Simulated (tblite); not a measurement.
Computed with GFN2-xTB (tblite): harmonic, unscaled wavenumbers at the GFN2-xTB geometry, gas phase. Errors from tens to a few hundred cm⁻¹ against measured bands are possible. Modes of hydrogen on phosphorus, silicon and sulfur can be 10 to 20 % off. One conformer each. Open shells enter through the occupations alone, without spin polarisation, and single modes of such species can be off by tens of per cent. Thermal functions are those of the rigid rotor and harmonic oscillator, without mixing of conformers.

Problem. Order these by their zero-point energy, highest first (kJ/mol).
A. `O=C(CC(F)F)O[SiH3]`
B. `CO/C=C\[CH]CS` [radical]
C. `[SiH2](N([SiH3])C)[PH]` [radical]
D. `CO[C@](C)(C=[O+])OC=O` [radical]
E. `ClC1=CC=CC1`
F. `CN([SiH3])[SiH]P` [radical]

Solution. D (329.4), B (324.1), F (243.9), C (240.1), A (226.9), E (214.0).

| SMILES | atoms | mass (u) | symmetry number | modes under 300 cm⁻¹ | ZPE (kJ/mol) | S translation (J/(mol K)) | S rotation | S vibration | S spin | S | Cp |
| --- | --- | --- | --- | --- | --- | --- | --- | --- | --- | --- | --- |
| CO[C@](C)(C=[O+])OC=O | 17 | 132.04 | 1 | 7 | 329.4 | 161.5 | 114.1 | 55.8 | 5.8 | 337.1 | 113.0 |
| CO/C=C\[CH]CS | 16 | 117.04 | 1 | 7 | 324.1 | 160.0 | 116.1 | 81.0 | 5.8 | 362.9 | 110.8 |
| CN([SiH3])[SiH]P | 14 | 122.00 | 1 | 7 | 243.9 | 160.5 | 113.2 | 76.4 | 5.8 | 355.9 | 113.7 |
| CN([SiH3])[SiH2][PH] | 14 | 122.00 | 1 | 7 | 240.1 | 160.5 | 113.6 | 81.6 | 5.8 | 361.4 | 115.2 |
| O=C(CC(F)F)O[SiH3] | 14 | 140.01 | 1 | 7 | 226.9 | 162.2 | 117.5 | 91.5 | 0.0 | 371.3 | 112.7 |
| ClC1=CC=CC1 | 11 | 100.01 | 1 | 2 | 214.0 | 158.0 | 107.3 | 15.8 | 0.0 | 281.1 | 64.4 |

Entropies and Cp are for 200 K and 1 bar.

Run times: 6 timed runs behind this (GFN2-xTB harmonic vibrations; inputs of 11 to 17 atoms) took 0.25 to 1.3 s of wall time each (median 0.44 s), on one thread of various Arm Neoverse and Intel Xeon processors. The hosts were shared, so the times are rough.
